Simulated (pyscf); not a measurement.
## `[CH3][Al]([OH])[O][Al]([OH])[O][SiH3]`, singlet

Gas-phase minimum from PySCF at ωB97X-D3(BJ)/def2-SVP, one conformer. 

```xyz
16

C      2.1607     0.8032     2.8640
Al     1.7743    -0.5512     1.5313
O      3.0663    -1.5262     0.9955
O      0.2138    -0.7955     0.9008
Al    -1.2932    -0.7072     0.1548
O     -2.6146    -1.6579     0.6372
O     -1.5431     0.3527    -1.1398
Si    -2.3984     1.0940    -2.3343
H      1.2806     1.0638     3.4733
H      2.5046     1.7308     2.3743
H      2.9684     0.4773     3.5389
H      3.0196    -2.2178     0.3332
H     -2.5995    -2.2931     1.3551
H     -1.4911     1.9689    -3.1329
H     -3.0130     0.0891    -3.2523
H     -3.4859     1.9411    -1.7596
```
Charge 0, spin multiplicity 1.

Bonded distances (Å): C1–Al2 1.939, C1–H9 1.102, C1–H10 1.104, C1–H11 1.102, Al2–O3 1.705, Al2–O4 1.701, O3–H12 0.959, O4–Al5 1.684, Al5–O6 1.698, Al5–O7 1.692, O6–H13 0.959, O7–Si8 1.646, Si8–H14 1.492, Si8–H15 1.493 (the first ones only). Angles (°): Al2–C1–H9 112.7, Al2–C1–H10 110.1, Al2–C1–H11 111.1, H9–C1–H10 107.2, H9–C1–H11 108.5, H10–C1–H11 107.0, C1–Al2–O3 117.7, C1–Al2–O4 122.5, O3–Al2–O4 119.8, Al2–O3–H12 126.4, Al2–O4–Al5 167.9, O4–Al5–O6 122.8, O4–Al5–O7 120.3, O6–Al5–O7 117.0 (the first ones only).

Properties at ωB97X-D3(BJ)/def2-SVP:

```
Property                                                                                                                                                                                                                                                                                                                                    Result
---------------------------------------------------------------------------------------------------------------------  ---------------------------------------------------------------------------------------------------------------------------------------------------------------------------------------------------------------------------
Harmonic wavenumbers, unscaled                                                                                         9, 13, 21, 25, 39, 48, 63, 175, 210, 225, 253, 283, 320, 357, 382, 433, 557, 562, 614, 663, 688, 741, 750, 754, 886, 912, 972, 974, 1021, 1127, 1145, 1236, 1439, 1440, 2242, 2245, 2258, 3061, 3153, 3172, 3993, 3994 cm⁻¹
Zero-point energy                                                                                                                                                                                                                                                                                                                    62.1 kcal/mol
Rotational symmetry number                                                                                                                                                                                                                                                                                                                       1
Entropy of this conformer at 298 K and 1 atm, rigid rotor and harmonic oscillator, modes under 100 cm⁻¹ raised to 100                                                                                                                                                                                                              477.4 J/(mol K)
Dipole moment                                                                                                                                                                                                                                                                                                                               1.54 D
```

Single-point totals, which compare only within one level:

```csv
level,total energy (hartree)
ωB97X-D3(BJ)/def2-TZVP,-1118.84320
PBE/def2-TZVP,-1117.88491
r²SCAN/def2-TZVP,-1118.45358
B3LYP-D3(BJ)/def2-TZVP,-1118.79746
PBE0-D3(BJ)/def2-TZVP,-1117.97898
M06-2X/def2-TZVP,-1118.51997
ωB97M-D3(BJ)/def2-TZVP,-1118.90527
```

The lowest mode is so soft that the shape along it may change with the basis. Seven modes lie under 100 cm⁻¹, so the entropy depends strongly on how they are treated: raising them to 100 lowers it by tens of J/(mol K) against the plain harmonic value.
